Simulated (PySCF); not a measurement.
Chain-length series, n-germane mercapto/mercapto (end groups after the name). All species are isolated molecules in the gas phase. One relaxed conformer stands for each flexible species; it need not be the lowest. Strings in code marks are SMILES.

Level of theory: r2SCAN-D4/def2-TZVP // B3LYP-D3(BJ)/def2-SVP run with PySCF. 

```csv
n,species,HOMO (eV)
2,`[SH][GeH2][GeH2][SH]`,-6.16
3,`[SH][GeH2][GeH2][GeH2][SH]`,-6.13
4,`[SH][GeH2][GeH2][GeH2][GeH2][SH]`,-6.12
6,`[SH][GeH2][GeH2][GeH2][GeH2][GeH2][GeH2][SH]`,-6.08
```

**Question.** Fit the HOMO to a + b/n by least squares and give the limit of the infinite chain.

**Answer.** a = -6.05 eV and b = -0.22 eV, with a largest residual of 0.01 eV. The limit a is a rough one, since such series level off at large n.
